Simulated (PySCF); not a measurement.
tin monoxide (OSn), singlet, geometry from GFN2-xTB (such geometries of metal compounds can be far from the true shape) (all electrons, no relativity).

Input for PySCF:
```python
from pyscf import gto, scf, dft

mol = gto.Mole()
mol.atom = '''
    Sn   -0.00000000   -0.00000000   -0.24879316
    O     0.00000000    0.00000000    1.55495727
'''
mol.basis = '3-21g'
mol.verbose = 4
mol.build()

mf = dft.RKS(mol)
mf.xc = 'pbe'
mf.kernel()
mf.analyze()
```

Problem. Predict the nuclear repulsion energy from PBE/3-21G (PySCF).

Solution. 117.3504 Eh

Problem. What total energy does PBE/3-21G give?

Solution. -6072.993689 Ha

Problem. Give the number of basis functions at the level PBE/3-21G.

Solution. 40

Problem. Estimate the dipole moment that PBE/3-21G returns for this input.

Solution. 2.25 D

Problem. Give the HOMO energy at the level PBE/3-21G.

Solution. -5.94 eV
